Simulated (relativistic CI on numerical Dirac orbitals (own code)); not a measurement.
Cm³²⁺: q coefficients and field-shift factors

Computed by Dirac-Coulomb-Breit CI, KLI orbitals optimised for each configuration, derivatives by finite differences, unscaled Slater integrals, QED left out (own radial code, finite nucleus).

CI space (outside the closed core [Kr] 4d10 4f14): 5s²5p², 5s5p³, 5s²5p5d, 5p⁴, 5s²5d², 5s5p²5d, 5s²5p5f, 5p²5d². Levels of other configurations are missing.

With x = (α/α₀)² − 1 an excitation energy changes as ω = ω₀ + qx; K = 2q/ω₀ is the relative enhancement. Terms are leading LS components, so labels can repeat. The field-shift factor is F = δν/δ⟨r²⟩ for the transition from the lowest level.

Lowest level 5s²5p² ³P0.

| Level | ω₀ (cm⁻¹) | q (cm⁻¹) | K | F (GHz/fm²) |
| --- | --- | --- | --- | --- |
| 5s²5p² ³P1 | 723265 | 1.096e+06 | 3.03 | -709 |
| 5s²5p² ¹D2 | 746989 | 1.094e+06 | 2.93 | -709 |
| 5s5p³ ³P°2 | 1339200 | 1.258e+06 | 1.88 | -5400 |
| 5s5p³ ³D°1 | 1426763 | 1.249e+06 | 1.75 | -5240 |
| 5s²5p² ³P2 | 1489278 | 2.192e+06 | 2.94 | -1440 |
| 5s²5p² ¹S0 | 1541846 | 2.192e+06 | 2.84 | -1440 |
| 5s²5p5d ³F°2 | 1682310 | 1.145e+06 | 1.36 | -671 |
| 5s²5p5d ³D°1 | 1783410 | 1.136e+06 | 1.27 | -839 |
| 5s²5p5d ³P°2 | 1865819 | 1.357e+06 | 1.45 | -1070 |
| 5s²5p5d ³F°3 | 1870696 | 1.32e+06 | 1.41 | -805 |
| 5s5p³ ³D°2 | 2049687 | 2.261e+06 | 2.21 | -5730 |
| 5s5p³ ³D°3 | 2099848 | 2.308e+06 | 2.2 | -5850 |
| 5s5p³ ³P°0 | 2127730 | 2.332e+06 | 2.19 | -5980 |

At this charge energies of transitions that change n are usually good to better than 1 %, and those within a shell (Δn = 0) to a few per cent.
